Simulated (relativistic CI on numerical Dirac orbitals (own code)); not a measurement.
## Line list: Forbidden lines, Sg⁹⁴⁺

These numbers are calculated, not measured: Dirac-Coulomb-Breit CI, separate exchange-only KLI orbitals for each configuration, a model potential for QED, unscaled Slater integrals (own radial code, finite nucleus).

Configurations in the expansion (outside the closed core [Ne]): 3s2, 3s 3p, 3p2, 3s 3d, 3d2, 3p 3d, 3p 4s, 3s 4s, 3d 4s, 3s 4p, 3s 4d, 3s 4f, 3s 5s, 3s 5p, 4s2, 3s 5d, 3s 5f, 3s 5g, 3s 6s, 3s 6p, 3s 6d. Levels of other configurations are missing.

```tsv
λ vac (nm)	Lower	Upper	Type	A (s⁻¹)	gf	Branching (%)
0.13609	3s 3d 3D_3 [13]	3s 5g 3G_5 [74]	E2	8.24e+12	2.52e-02	2.3
0.13648	3s 3d 1D_2 [14]	3s 5g 1G_4 [75]	E2	7.55e+12	1.90e-02	2.1
0.37619	3s 3p 3P°_1 [3]	3p 3d 3F°_3 [16]	E2	4.95e+10	7.36e-04	2.8
0.43493	3s 3p 3P°_0 [2]	3p 3d 3F°_2 [11]	E2	9.16e+09	1.30e-04	7.3
0.43911	3s 3p 3P°_1 [3]	3p 3d 3F°_2 [11]	E2	1.30e+10	1.87e-04	10.4
0.55265	3s 3p 3P°_0 [2]	3s 3p 3P°_2 [5]	E2	3.41e+09	7.80e-05	6.3
0.55941	3s 3p 3P°_1 [3]	3s 3p 3P°_2 [5]	E2	4.99e+09	1.17e-04	9.3
0.55941	3s 3p 3P°_1 [3]	3s 3p 3P°_2 [5]	M1	4.52e+10	1.06e-03	83.9
```

Terms are leading LS components. Brackets give the number of a level in order of energy, since labels repeat. The list gives strong lines, with weight on those to low levels. Levels whose partners in the same complex of configurations lie outside the list can be far off, and so can their lines. Rates are taken at the computed energies, electric ones in the length gauge.

At this charge energies of transitions that change n are usually good to better than 1 %, and those within a shell (Δn = 0) to a few per cent.

**Question.** From the table, what is the radiative lifetime of 3s 3p 3P°_2?

**Answer.** The listed rates from this level add up to about 5.36e+10 s⁻¹, 100 % of its decay; with all channels τ = 1.86e-11 s.

LS names give the leading component of a level, which can be under half, so a name can repeat, a term be missing and a line seem to break the LS rules.

Run time: the calculation behind this took 1.1 s (wall time) on one thread (processor not recorded).
